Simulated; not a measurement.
1-ethyl-3-methylimidazolium tris(triflyl)methide (C10H11F9N2O6S3). Charge 0, multiplicity 1. Geometry r2SCAN-D4/def2-SVP.

```tsv
atom	x (Å)	y (Å)	z (Å)
C1	-1.892	4.145	1.415
C2	-0.959	2.946	1.396
N3	-1.680	1.669	1.476
C4	-1.934	0.947	2.621
C5	-2.566	-0.203	2.235
N6	-2.695	-0.155	0.865
C7	-3.062	-1.279	0.011
C8	-2.138	0.977	0.426
H9	-1.300	5.070	1.361
H10	-2.494	4.177	2.336
H11	-2.576	4.132	0.552
H12	-0.352	2.899	0.480
H13	-0.261	2.958	2.245
H14	-1.636	1.302	3.604
H15	-2.910	-1.057	2.812
H16	-2.158	-1.875	-0.200
H17	-3.471	-0.897	-0.933
H18	-3.825	-1.879	0.522
H19	-1.984	1.248	-0.617
O20	1.687	-3.435	-2.353
S21	0.921	-2.691	-1.352
O22	-0.540	-2.585	-1.452
C23	1.694	-1.157	-1.188
S24	0.935	0.026	-0.231
O25	0.030	-0.715	0.680
O26	0.408	1.216	-0.929
C27	2.221	0.760	0.965
F28	3.241	-0.056	1.151
F29	1.570	0.919	2.134
F30	2.634	1.949	0.570
S31	3.082	-0.728	-2.124
O32	4.133	-1.736	-2.113
O33	3.341	0.674	-1.758
C34	2.483	-0.654	-3.923
F35	1.162	-0.492	-3.969
F36	2.814	-1.759	-4.569
F37	3.067	0.389	-4.505
C38	1.205	-3.593	0.301
F39	1.609	-4.829	0.035
F40	2.128	-2.976	1.030
F41	0.069	-3.649	0.993
```

HSE06 is defined as in plane-wave codes, on full-range PBE exchange. Single mean-field runs in def2-SVP are fitted with def2-universal-jkfit.

Task: Estimate the orbital energies around the gap (eV) with revPBE-D4/def2-SVP, BLYP-D4/def2-SVP, r2SCAN-D4/def2-SVP, PBE0-D4/def2-SVP, HSE06-D4/def2-SVP.

Result: 
| orbital | revPBE-D4/def2-SVP | BLYP-D4/def2-SVP | r2SCAN-D4/def2-SVP | PBE0-D4/def2-SVP | HSE06-D4/def2-SVP |
| --- | --- | --- | --- | --- | --- |
| HOMO−9 | -7.39 | -7.27 | -7.92 | -9.23 | -8.81 |
| HOMO−8 | -7.26 | -7.13 | -7.87 | -9.12 | -8.71 |
| HOMO−7 | -7.14 | -7.02 | -7.74 | -9.00 | -8.59 |
| HOMO−6 | -7.00 | -6.90 | -7.66 | -8.87 | -8.47 |
| HOMO−5 | -6.97 | -6.86 | -7.60 | -8.77 | -8.36 |
| HOMO−4 | -6.81 | -6.68 | -7.44 | -8.61 | -8.21 |
| HOMO−3 | -6.48 | -6.39 | -7.10 | -8.33 | -7.92 |
| HOMO−2 | -6.38 | -6.26 | -7.01 | -8.26 | -7.85 |
| HOMO−1 | -6.25 | -6.17 | -6.86 | -8.07 | -7.67 |
| HOMO | -5.65 | -5.54 | -6.23 | -7.31 | -6.91 |
| LUMO | -2.35 | -2.25 | -2.33 | -1.48 | -1.86 |
| LUMO+1 | -1.61 | -1.52 | -1.53 | -0.67 | -1.06 |
| LUMO+2 | -0.65 | -0.55 | -0.77 | -0.04 | -0.41 |
| LUMO+3 | -0.03 | -0.02 | -0.13 | 0.62 | 0.24 |
| LUMO+4 | 0.02 | 0.09 | 0.30 | 0.81 | 0.44 |
| LUMO+5 | 0.38 | 0.31 | 0.44 | 1.07 | 0.69 |

Timing: 5 timed runs behind this (inputs of 41 atoms) needed 7.5 to 13 s of wall time each (median 11 s), on one NVIDIA H100 GPU, with 2 threads of AMD EPYC 7R13. For example: BLYP-D4/def2-SVP single point, 7.5 s; revPBE-D4/def2-SVP single point, 9 s; r2SCAN-D4/def2-SVP single point, 11 s; PBE0-D4/def2-SVP single point, 12 s. Launch command: `dft run in.yaml --threads 2 --pin off --events-out ev --progress --plain --max-ram 32768MiB --backend cuda --devices 0, --max-vram 18GiB`. Each time covers all that its run computed. The hosts and some GPUs were shared, and the program was a development build.
